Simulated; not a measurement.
Input (CCSD(T)/cc-pVDZ):

Input:
```yaml
crystal:
  periodic: [false, false, false]
  atoms:
    - {symbol: C, position_ang: [-2.24537479, -0.28229455, -0.06670439]}
    - {symbol: C, position_ang: [-0.84159403, 0.30426486, -0.17731920]}
    - {symbol: C, position_ang: [0.23144790, -0.68874790, 0.27351304]}
    - {symbol: C, position_ang: [1.64882144, -0.16850467, 0.18856934]}
    - {symbol: O, position_ang: [2.02266139, 0.88917810, -0.17573353]}
    - {symbol: H, position_ang: [-2.35147988, -1.17592764, -0.68623855]}
    - {symbol: H, position_ang: [-2.99763569, 0.43824060, -0.39181775]}
    - {symbol: H, position_ang: [-2.47751220, -0.56323303, 0.96326976]}
    - {symbol: H, position_ang: [-0.76227173, 1.21106156, 0.42611393]}
    - {symbol: H, position_ang: [-0.63746387, 0.60431956, -1.20736865]}
    - {symbol: H, position_ang: [0.08048568, -1.00596509, 1.31018148]}
    - {symbol: H, position_ang: [0.20478343, -1.61022723, -0.31662476]}
basis:
  gaussian:
    orbitals: cc-pVDZ
magnetization: {spin_polarized: true, initial_magnetization: 1}
correlation: {method: ccsd_t, electrons: outside_noble_gas}
```

Output:

```
Functional definition: HF
integrals: 0.22 GiB planned
954 factors; integrals over basis functions are off by at most 1.1e-3 eV
mean field: 0.35 GiB planned
mean field evaluation 1: about -6265.4922 eV, gradient 2.6e1 eV
mean field evaluation 2: about -6265.4958 eV, gradient 2.6e1 eV
mean field evaluation 4: about -6269.0399 eV, gradient 4.2e0 eV
mean field evaluation 8: about -6269.1687 eV, gradient 2.3e-1 eV
mean field evaluation 16: about -6268.0666 eV, gradient 1.6e1 eV
mean field evaluation 32: about -6266.6021 eV, gradient 7.1e-1 eV
mean field -6269.17185030 eV, -230.3878161013 hartree, gradient 1.5e-6 eV, S^2 0.762060; 0 other end points of the search recorded, 0 dependent functions left out
5 core orbitals not correlated
reference -6269.17185030 eV, -230.3878161013 hartree; 15, 14 occupied and 85, 86 virtual orbitals, 954 factors
second order -19.54925612 eV of doubles, -0.00000000 eV of singles
coupled cluster: 0.80 GiB planned
cycle   1  -20.19910361 eV  change   -6.5e-1 eV  update   1.1e-1
cycle   2  -20.76219800 eV  change   -5.6e-1 eV  update   3.5e-2
cycle   3  -20.93403184 eV  change   -1.7e-1 eV  update   2.1e-2
cycle   4  -20.93266786 eV  change    1.4e-3 eV  update   6.4e-3
cycle   5  -20.93207164 eV  change    6.0e-4 eV  update   3.1e-3
cycle   6  -20.93207115 eV  change    4.8e-7 eV  update   1.3e-3
cycle   7  -20.93197291 eV  change    9.8e-5 eV  update   5.7e-4
cycle   8  -20.93219829 eV  change   -2.3e-4 eV  update   2.1e-4
cycle   9  -20.93222658 eV  change   -2.8e-5 eV  update   6.5e-5
cycle  10  -20.93219423 eV  change    3.2e-5 eV  update   2.6e-5
perturbative correction -0.67587121 eV, -0.0248378089 hartree
Total energy: -6290.77991574 eV, -231.1818978597 hartree
```

It need not be the lowest isomer of its formula.
